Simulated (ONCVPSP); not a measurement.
**Logarithmic derivatives: iridium, ONCV**

| Quantity | Value |
| --- | --- |
| Element | Ir |
| Generator | ONCVPSP 4.0.1 |
| Type | optimised norm-conserving Vanderbilt (ONCV) |
| Functional | PBE |
| Relativity | fully relativistic |
| Frozen core | [Kr] 4d10 4f14 |
| Valence charge | 17 |
| Reference configuration | 5s2 5p6 5d7 6s1 6p1 |
| Partial waves | 5s+6s: rc 1.55 bohr, ncon 4, nbas 7, qcut 7.8 1/bohr, 2 projectors; 5p+6p: rc 2.10 bohr, ncon 4, nbas 7, qcut 5.5 1/bohr, 2 projectors; 5d: rc 1.50 bohr, ncon 4, nbas 7, qcut 5.4 1/bohr, 2 projectors, debl 3.7 Ha |
| Local potential | polynomial inside 1.00 bohr (lpopt 2, dvloc0 0 Ha) |
| Core correction | none |

Open shells are filled in proportion to 2j + 1.

The phase is arctan(r·R′/R) of the radial function R(r), unwrapped; energies in Ha, scanned from -5 to 5 Ha. A pole is an energy at which the radial function vanishes at the test radius. The pseudo phase is shifted by a multiple of π to meet the all-electron one at the reference energy, and phase errors are pseudo minus all-electron; the curves can meet again beyond the range given. Levels narrower than the energy grid can be missing from the lists of poles.

For each channel, where are the poles, and over which energies does the pseudopotential scatter like the atom?

```csv
channel,radius (bohr),reference energy (Ha),"poles, all-electron","poles, pseudo",unbroken range about the reference energy with phases within 0.05 rad,phase error 1 Ha above the reference energy (rad)
s,1.58,-0.28,-3.14,-3.14,the whole range,-0.000
p3/2,2.13,-0.07,"-1.79, 3.66","-1.79, 3.58",the whole range,-0.001
p1/2,2.13,-0.10,"-2.35, 3.10","-2.35, 3.12",the whole range,+0.000
d5/2,1.52,-0.31,2.15,2.15,the whole range,-0.000
d3/2,1.52,-0.36,1.95,1.95,the whole range,-0.000
```

Phases in the s channel:

| E (Ha) | all-electron | pseudo |
| --- | --- | --- |
| -4.96 | 0.980 | 0.980 |
| -4.48 | 0.475 | 0.475 |
| -4.00 | -0.914 | -0.914 |
| -3.52 | -1.431 | -1.431 |
| -3.04 | -1.597 | -1.597 |
| -2.56 | -1.686 | -1.686 |
| -2.08 | -1.752 | -1.752 |
| -1.60 | -1.813 | -1.813 |
| -1.12 | -1.880 | -1.880 |
| -0.64 | -1.962 | -1.962 |
| -0.16 | -2.079 | -2.079 |
| 0.32 | -2.263 | -2.263 |
| 0.80 | -2.584 | -2.584 |
| 1.28 | -3.118 | -3.120 |
| 1.76 | -3.690 | -3.693 |
| 2.24 | -4.056 | -4.059 |
| 2.72 | -4.261 | -4.264 |
| 3.20 | -4.384 | -4.386 |
| 3.68 | -4.464 | -4.467 |
| 4.16 | -4.521 | -4.525 |
| 4.64 | -4.564 | -4.568 |

Timing: the ONCVPSP run behind this took 5.4 s of wall time on one thread (processor not recorded).
